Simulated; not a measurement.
Someone proposes this structure and relaxes it. ZnHF, start shape: linear.

```xyz
3

Zn     0.0000     0.0000     0.0869
H      0.0000     0.0000     1.6212
F      0.0000     0.0000    -1.7081
```
Charge 0, spin multiplicity 1.

Q: Where does a relaxation with frozen-core CCSD(T)/def2-TZVP, restricted take it?

A: After 4 energy evaluations the energy has fallen by 2.39 kJ/mol and the intended bonds are there, in a shape that is linear. The end point (C∞v): minimum.

Final geometry:
Bond lengths (Å): Zn1–H2 1.507, Zn1–F3 1.752; angles (°): H2–Zn1–F3 180.0.

Frozen core orbitals: 6, fewer than the noble-gas cores hold. Bonds are judged by distance (1.2 times the sum of covalent radii, 1.32 for bridging hydrogen, 1.5 where pieces are held stiffly; atoms across a flat four-ring of two O, N, S or halogen bridges, and doubly bridged s-block atoms, are not joined).
